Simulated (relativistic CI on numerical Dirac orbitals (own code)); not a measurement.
**Bh62+: sensitivity of the levels to the model**

Base calculation: Dirac-Coulomb-Breit CI, KLI orbitals optimised for each configuration, a model potential for QED, unscaled Slater integrals.

Configurations in the expansion (outside the closed core [Ar] 3d10): 4s2.4p6.4d9, 4s2.4p6.4d8.4f, 4s2.4p5.4d10, 4s2.4p5.4d9.4f, 4s.4p6.4d10, 4s.4p6.4d9.4f, 4s2.4p6.4d8.5s, 4s2.4p6.4d7.4f.5s, 4s2.4p6.4d8.5p, 4s2.4p5.4d9.5s, 4s2.4p6.4d8.5f, 4s2.4p6.4d7.5s.5p, 4p6.4d10.4f, 4s2.4p5.4d9.5d, 4s2.4p6.4d8.6p, 4p6.4d10.5p, 4p6.4d9.4f2, 4p6.4d8.4f3, 4p5.4d10.4f2, 4p5.4d9.4f3, 4p6.4d8.4f2.5s, 4s2.4p6.4d7.5s2, 4s2.4p6.4d6.4f.5s2, 4s2.4p5.4d7.4f.5s2, 4s.4p6.4d7.4f.5s2, 4p6.4d10.5s, 4p5.4d10.4f.5s. Double excitations out of closed p, d and f shells are left out; levels of such configurations are missing from the list, as are those of other unlisted configurations, and high levels can miss mixing partners. These lack a partner that the ground configuration has and come out too high: 4s2.4p6.4d8.5p, 4s2.4p5.4d9.5s, 4s2.4p6.4d8.5f, 4s2.4p5.4d9.5d, 4s2.4p6.4d8.6p.

The lowest level and the first level of each name with at least 55 % of one term (blank where a level has no safe partner in the second run):

| Level | Base (eV) | Shift (eV) |
| --- | --- | --- |
| 4s2.4p6.4d9 2D_5/2 | 0.000 | 0.000 |
| 4s2.4p6.4d9 2D_3/2 | 120.159 | -0.225 |
| 4s2.4p6.4d8.4f 4I°_15/2 | 391.181 | +0.185 |
| 4s2.4p6.4d8.4f 4H°_13/2 | 395.229 | +0.185 |
| 4s2.4p5.4d10 2P°_3/2 | 442.402 | +0.790 |
| 4s2.4p6.4d8.4f 4F°_3/2 | 467.560 | +0.085 |
| 4s2.4p6.4d8.4f 4I°_11/2 | 475.355 | +0.079 |
| 4s2.4p6.4d8.4f 2K°_13/2 | 479.224 | +0.079 |
| 4s2.4p6.4d8.4f 2I°_11/2 | 493.911 | +0.079 |
| 4s2.4p6.4d8.4f 4I°_13/2 | 511.300 | -0.039 |
| 4s2.4p6.4d8.4f 2K°_15/2 | 515.555 | -0.039 |

At this charge energies of transitions that change n are usually good to better than 1 %, and those within a shell (Δn = 0) to a few per cent.

Problem. One thing was changed in a second run, which moved the levels as shown. Which?
A. Breit term removed
B. QED terms removed
C. configuration mixing switched off
D. valence Slater integrals scaled by 0.9
E. non-relativistic limit

Solution. B. QED terms removed. QED shifts follow the density of s (and p1/2) electrons at the nucleus, so configurations move by their count of such electrons; where none moves, the smaller shifts of p3/2 electrons and of j = l + 1/2 against j = l − 1/2 set the pattern.

LS names give the leading component of a level, which can be under half, so a name can repeat, a term be missing and a line seem to break the LS rules.

Run times: of two timed runs behind this, the shorter needed 9.8 s of wall time and the longer 11 s, on one thread of Arm Neoverse V1. The hosts were shared with other jobs, which can slow a run.
